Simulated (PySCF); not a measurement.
Isomers of C6H10O, one GFN2-xTB conformer each. Single-point energies are computed at PBE0/pcSseg-1 (PySCF, gas phase, no added dispersion term), electronic only.

```csv
SMILES,GFN2-xTB relative energy (kcal/mol)
C=CCC(=C)OC,8.1
C=C1CC(OC)C1,0.0
CO[C@@H]1C=C[C@@H]1C,9.4
C=CC[C@@H](C)C=O,2.6
```

Conformers: `[CH2:1]=[CH:2][CH2:3][C:4](=[CH2:5])[O:6][CH3:7]` with C1–C2–C3–C4 120°, C2–C3–C4–C5 -102°, C3–C4–O6–C7 -177°; `[CH2:1]=[C:2]1[CH2:3][CH:4]([O:5][CH3:6])[CH2:7]1` with C3–C4–O5–C6 -179°, C1–C2–C3–C4 169°, C2–C3–C4–O5 127°, C3–C4–C7–C2 -8°, C1–C2–C7–C4 -169°; `[CH3:1][O:2][C@@H:3]1[CH:4]=[CH:5][C@@H:6]1[CH3:7]` with C1–O2–C3–C4 -75°; `[CH2:1]=[CH:2][CH2:3][C@@H:4]([CH3:5])[CH:6]=[O:7]` with C1–C2–C3–C4 122°, C2–C3–C4–C5 171°, C3–C4–C6–O7 -135°.

Task: What does PBE0/pcSseg-1 give for the same structures?

Result: 
| SMILES | PBE0/pcSseg-1 E (Eh) | PBE0/pcSseg-1 (kcal/mol) | GFN2-xTB (kcal/mol) | point group |
| --- | --- | --- | --- | --- |
| C=CC[C@@H](C)C=O | -309.44257 | 0.0 | 2.6 | C1 |
| C=CCC(=C)OC | -309.41711 | 16.0 | 8.1 | C1 |
| C=C1CC(OC)C1 | -309.41107 | 19.8 | 0.0 | C1 |
| CO[C@@H]1C=C[C@@H]1C | -309.40332 | 24.6 | 9.4 | C1 |

GFN2-xTB puts C=C1CC(OC)C1 lowest instead; measured from each level's own lowest isomer, the values differ by up to 19.8 kcal/mol (C=C1CC(OC)C1: 0.0 against 19.8). As drawn, the lowest has a C=O bond, which the highest lacks; the highest has a four-membered ring, which the lowest lacks.

Task: Which frontier levels, dipoles and rotational constants go with these structures?

Result: 
```json
{"SMILES": "C=CC[C@@H](C)C=O", "HOMO (eV, PBE0/pcSseg-1)": "-7.10", "LUMO (eV)": "-0.65", "dipole (D)": "2.74", "A, B, C (MHz)": "4328, 1654, 1293"}
{"SMILES": "C=CCC(=C)OC", "HOMO (eV, PBE0/pcSseg-1)": "-6.59", "LUMO (eV)": "0.34", "dipole (D)": "1.02", "A, B, C (MHz)": "5394, 1495, 1330"}
{"SMILES": "C=C1CC(OC)C1", "HOMO (eV, PBE0/pcSseg-1)": "-7.11", "LUMO (eV)": "0.26", "dipole (D)": "1.33", "A, B, C (MHz)": "8139, 1522, 1363"}
{"SMILES": "CO[C@@H]1C=C[C@@H]1C", "HOMO (eV, PBE0/pcSseg-1)": "-7.18", "LUMO (eV)": "0.24", "dipole (D)": "1.08", "A, B, C (MHz)": "4513, 2220, 1665"}
```

Cost: 4 timed runs behind this (PBE0/pcSseg-1 NMR shielding; inputs of 17 atoms) took 13 to 41 s of wall time each, on one thread of various AMD EPYC, Arm Neoverse and Intel Xeon processors. The hosts were shared, so the times are rough.
